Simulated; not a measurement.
Cost and result up the ladder for mer-CrBr3(THF)3 (C₁₂H₂₄Br₃CrO₃) (43 atoms). Charge 0, multiplicity 4. Geometry: PBE-D4/def2-SVP.

```xyz
43

Br   -0.912   -1.029    2.247
Br    0.059   -0.421   -2.594
Br   -1.698   -2.851   -0.692
C     0.511    2.195   -0.557
C     1.194    3.256    0.301
C     2.238    2.429    1.063
C     1.456    1.160    1.383
C     2.468   -1.670   -0.750
C     3.487   -2.617   -0.131
C     2.590   -3.764    0.352
C     1.386   -3.022    0.917
C    -2.830    1.090    0.617
C    -4.027    1.741   -0.062
C    -4.405    0.681   -1.106
C    -3.044    0.224   -1.615
Cr   -0.487   -0.813   -0.197
O     0.574    0.981    0.241
O     1.289   -1.806    0.099
O    -2.153    0.367   -0.455
H    -0.553    2.401   -0.786
H     1.033    2.002   -1.518
H     1.633    4.069   -0.310
H     0.473    3.714    1.011
H     3.105    2.202    0.408
H     2.620    2.928    1.975
H     2.071    0.246    1.484
H     0.831    1.250    2.296
H     2.759   -0.602   -0.754
H     2.187   -1.954   -1.784
H     4.256   -2.932   -0.864
H     4.005   -2.137    0.727
H     2.284   -4.400   -0.505
H     3.071   -4.414    1.109
H     0.423   -3.560    0.826
H     1.522   -2.699    1.969
H    -2.100    1.796    1.060
H    -3.123    0.360    1.399
H    -4.839    1.964    0.658
H    -3.736    2.692   -0.558
H    -4.937   -0.165   -0.621
H    -5.045    1.071   -1.921
H    -2.999   -0.833   -1.939
H    -2.637    0.869   -2.421
```

The program on 2 threads of AMD EPYC 7R13 on a shared host and a share (18 GiB) of an NVIDIA H100 80GB HBM3. Times are rough, and most runs start from the orbitals of an earlier one. PBE0-D4/def2-TZVP serves as the yardstick here, not as an exact answer. Differences are given only for rows in sets of like size (and for xTB, whose basis is part of the method), since another set adds its own error. Binding counts from free atoms at the same level (Br doublet, C triplet, Cr septet, O triplet, H doublet; other spins of the atoms weren't run), without zero-point energy or a counterpoise term.

Correlated methods freeze 47 core orbitals; core or outer-core shells of Br, Cr are correlated, in sets that lack core-valence functions. The rows differ in basis, and correlated rows in double-zeta sets carry the largest basis error. Single mean-field runs in def2-SVP, def2-TZVP are fitted with def2-universal-jkfit. No other spin state of charge 0 was run.

Correlated methods converge slowly with the basis, most of all in double-zeta sets.

| level | functions | wall time |
| --- | --- | --- |
| HF/STO-3G | 171 | 4.3 s |
| PBE-D4/def2-SVP | 457 | 7 s |
| PBE0-D4/def2-SVP | 457 | 9.5 s |
| MP2/def2-SVP | 457 | 13 s |
| PBE-D4/def2-TZVP (with forces) | 798 | 15 s |
| r2SCAN-D4/def2-TZVP | 798 | 16 s |
| PBE0-D4/def2-TZVP | 798 | 17 s |
| BHLYP-D4/def2-TZVP | 798 | 19 s |

(1) Estimate what each level gives for the binding energy per atom (eV).

## Answers

(1) 
| level | binding energy per atom (eV) | difference from PBE0-D4/def2-TZVP (eV) |
| --- | --- | --- |
| HF/STO-3G | 3.88 | – |
| PBE-D4/def2-SVP | 4.26 | – |
| PBE0-D4/def2-SVP | 4.18 | – |
| MP2/def2-SVP | 3.99 | – |
| PBE-D4/def2-TZVP (with forces) | 4.20 | 0.08 |
| r2SCAN-D4/def2-TZVP | 4.12 | -0.01 |
| PBE0-D4/def2-TZVP | 4.12 | 0.00 |
| BHLYP-D4/def2-TZVP | 3.98 | -0.14 |
